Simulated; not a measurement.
Values are calculated unless marked as measured or tabulated.
Isoelectronic series with 80 electrons, all held in the configuration [Hg], which need not be the ground one along the series. Code: a radial shooting solver on a logarithmic mesh with Libxc functionals. Model: scalar-relativistic Kohn-Sham, PBE, spin-polarised, spherical densities, finite nucleus; Fermi nuclear charge, rms radius of each element as measured or else 0.836 A^(1/3) + 0.57 fm. Total energies (hartree) and orbital eigenvalues (hartree):

ion,E (hartree),6s,5d
Hg,-19617.9745,-0.25030,-0.36256
At5+,-22854.7544,-2.53197,-3.44424
Th10+,-26410.6055,-5.92329,-7.94558
Am15+,-30305.4436,-10.29815,-13.64360
Fm20+,-34564.7642,-15.64471,-20.46917
Db25+,-39218.1818,-21.98827,-28.39220
Ds30+,-44305.2220,-29.37976,-37.39836
Mc35+,-49877.8397,-37.89504,-47.48120

Time and hardware: 8 timed runs behind this needed 0.22 to 0.24 s of wall time each (median 0.23 s), on one thread (processor not recorded).
